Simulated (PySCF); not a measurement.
Excitation energies in several basis sets

Compound: C2H6B2F2.
Z-matrix (Å and degrees, PBE0-D3(BJ)/def2-SVP geometry), rows numbered from 1:
```
C 
B   1  1.5597
C   2  1.5691  1  122.24
B   3  1.5566  2  105.86  1   -87.28
F   4  1.3233  3  121.70  2    84.75
F   4  1.3209  3  122.35  2   -93.11
H   1  1.1094  2  104.87  3   -96.49
H   1  1.1003  2  113.90  3   148.60
H   1  1.1005  2  114.76  3    20.32
H   2  1.2140  1  119.54  3   179.63
H   3  1.1021  2  110.51  1    28.29
H   3  1.0993  2  111.99  1   153.99
```

TDDFT with PBE0 (PySCF), vertical singlets, core orbitals frozen in the response, spherical d and f functions. One conformer (not necessarily the lowest) at the PBE0-D3(BJ)/def2-SVP geometry, without solvent, vibrations or thermal averaging.

Q: Compare 6-31G*, def2-SVP, 6-31+G*, def2-SVPD, aug-cc-pVDZ, def2-TZVP and def2-TZVPD for this molecule.

A: 

```
      basis  functions  diffuse  S1 (eV)  S2 (eV)  S3 (eV)  S4 (eV)  S5 (eV)  LUMO (eV)  α (au)
     6-31G*         96       no     5.99     6.30     7.81     8.51     8.90      -0.99    43.6
   def2-SVP        114       no     5.89     6.27     7.78     8.40     8.79      -1.24    44.9
    6-31+G*        120      yes     5.92     6.24     7.79     8.02     8.24      -1.32    49.1
  def2-SVPD        174      yes     5.86     6.24     7.76     8.28     8.36      -1.40    52.7
aug-cc-pVDZ        192      yes     5.85     6.21     7.72     7.90     8.16      -1.37    53.4
  def2-TZVP        222       no     5.88     6.23     7.74     8.38     8.53      -1.34    51.1
 def2-TZVPD        282      yes     5.87     6.22     7.73     8.03     8.29      -1.36    53.4
```

States are compared by their number. Against the largest diffuse basis here (def2-TZVPD, itself not a converged limit), sets without diffuse functions differ by up to 0.12 eV in S1 and 0.62 eV in S5; the smaller diffuse sets differ by up to 0.05 and 0.12 eV. State by state, the largest deviation of a set without diffuse functions is S1 0.12, S2 0.08, S3 0.08, S4 0.48, S5 0.62 eV. The same number needn't mean the same state in each row. Against def2-TZVPD the polarisability deviates by -18% in 6-31G*, -16% in def2-SVP, -8% in 6-31+G*, -1% in def2-SVPD, 0% in aug-cc-pVDZ, -4% in def2-TZVP. A single + in a Pople set puts diffuse functions on heavy atoms only.

Wall-clock times with 12 atoms in the input: TDDFT PBE0/6-31G*, 14 s; TDDFT PBE0/def2-SVP, 17 s; TDDFT PBE0/6-31+G*, 22 s; TDDFT PBE0/aug-cc-pVDZ, 31 s; TDDFT PBE0/def2-TZVP, 35 s; TDDFT PBE0/def2-TZVPD, 56 s; TDDFT PBE0/def2-SVPD, 2 min. They ran on one thread of Arm Neoverse N1 or Arm Neoverse V1. The times give a sense of scale, and aren't a controlled comparison. The hosts were shared, so the times are rough.
